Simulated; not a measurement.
Values are calculated unless marked as measured or tabulated.
All-electron atom: the rubidium ion Rb4+ in [Ar] 3d10 4s2 4p3. Level of theory: scalar-relativistic Kohn-Sham, PBE, spin-unpolarised, spherical densities, point nucleus (a radial shooting solver on a logarithmic mesh with Libxc functionals).

Normalised radial functions P(r) = r R(r), r in bohr:

```
   r/bohr * 3d, o 4s, + 4p (the largest magnitude, 1.38, reaches the edge; | marks zero, & curves that meet)
 0.003389                             &o
 0.005016                             & o
 0.007364                             &  o
   0.0109                             &  o
  0.01613                             *+  o
  0.02387                             * + o
  0.03505                             |* &
  0.05186                             o*  +
  0.07676                         o   |  *  +
   0.1136                       o     |    +  *
   0.1668                         o   | +           *
   0.2468                        +    |   o                 *
   0.3653                    +        |         o                *
   0.5406                        +    |    o                  *
   0.7936                   o         |       +      *
    1.175          o                  |     *          +
    1.738               o             |*             +
    2.572                         o   *     +
    3.777                            o*+
```

3d: eigenvalue -156.27 eV, 0 radial nodes, <r> = 0.523 bohr, 90 % of the charge inside 0.850 bohr. 4s: eigenvalue -78.499 eV, 3 radial nodes at r = 0.0514, 0.209, 0.615 bohr, <r> = 1.36 bohr, 90 % of the charge inside 1.97 bohr. 4p: eigenvalue -60.535 eV, 2 radial nodes at r = 0.187, 0.635 bohr, <r> = 1.52 bohr, 90 % of the charge inside 2.22 bohr.

The calculation behind this took 0.12 s on one thread (processor not recorded).
